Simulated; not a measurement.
Dibenziodolium mesylate (C13H11IO3S), relaxed as a singlet with RKS PBE-D4/def2-SVP, starting from the GFN2-xTB geometry. Force threshold 0.03 eV/Å.

In the def2 sets I takes a core potential; there is no spin–orbit coupling.

Start:

```csv
atom,x (Å),y (Å),z (Å)
C1,-3.121,-0.222,3.873
S2,-2.776,-0.062,2.103
O3,-4.032,-0.007,1.412
O4,-2.029,1.253,1.982
O5,-1.879,-1.137,1.720
H6,-2.812,-1.214,4.175
H7,-2.558,0.539,4.395
H8,-4.184,-0.086,4.015
C9,-2.211,0.116,-2.251
C10,-1.217,-0.227,-3.154
C11,0.107,-0.265,-2.759
C12,0.464,0.029,-1.443
C13,-0.566,0.362,-0.558
C14,-1.885,0.423,-0.940
I15,0.084,0.760,1.389
C16,1.970,0.361,0.419
C17,3.219,0.391,1.017
C18,4.340,0.074,0.270
C19,4.210,-0.277,-1.067
C20,2.967,-0.305,-1.668
C21,1.828,0.016,-0.930
H22,-3.245,0.145,-2.559
H23,-1.476,-0.466,-4.174
H24,0.870,-0.527,-3.474
H25,-2.655,0.677,-0.232
H26,3.299,0.659,2.058
H27,5.315,0.098,0.731
H28,5.089,-0.530,-1.642
H29,2.883,-0.578,-2.708
```

(1) Estimate the energy that the relaxation releases and the steps that it takes.

(2) Does the start keep its bonding?

(3) Predict the relaxed structure.

Results:

(1) 19.4 kcal/mol, in 26 steps; 2.2 min on 2 threads of AMD EPYC 7R13 on a shared host and a share (18 GiB) of an NVIDIA H100 80GB HBM3. The force fell under the threshold at step 25, but the optimiser went on. No frequencies were taken in this run, so the end may be a saddle point.

(2) By distances, no bond broke or formed. The bond that changes most is O4–I15, from 2.25 to 2.36 Å (atoms count from 1).

(3) 
Cartesian coordinates in Å:
```
C -3.627 0.135 3.983
S -2.829 -0.419 2.460
O -3.905 -0.621 1.455
O -1.959 0.843 2.085
O -1.955 -1.573 2.798
H -4.290 -0.685 4.316
H -2.844 0.337 4.735
H -4.213 1.044 3.758
C -2.184 0.027 -2.249
C -1.190 -0.117 -3.232
C 0.164 -0.107 -2.882
C 0.560 0.052 -1.535
C -0.481 0.204 -0.593
C -1.837 0.193 -0.897
I 0.259 0.432 1.403
C 2.124 0.211 0.343
C 3.389 0.225 0.939
C 4.520 0.080 0.120
C 4.370 -0.075 -1.270
C 3.098 -0.087 -1.853
C 1.946 0.056 -1.049
H -3.249 0.004 -2.523
H -1.476 -0.245 -4.286
H 0.934 -0.229 -3.659
H -2.611 0.280 -0.118
H 3.506 0.346 2.027
H 5.525 0.087 0.570
H 5.260 -0.188 -1.907
H 2.997 -0.210 -2.941
```
Bond lengths: 13 × C–C 1.39 to 1.47 Å; 3 × O–S 1.49 to 1.58 Å; 2 × C–I 2.14 to 2.16 Å; 1 × C–S 1.81 Å; 1 × I–O 2.36 Å; 11 × C–H 1.10 to 1.11 Å.
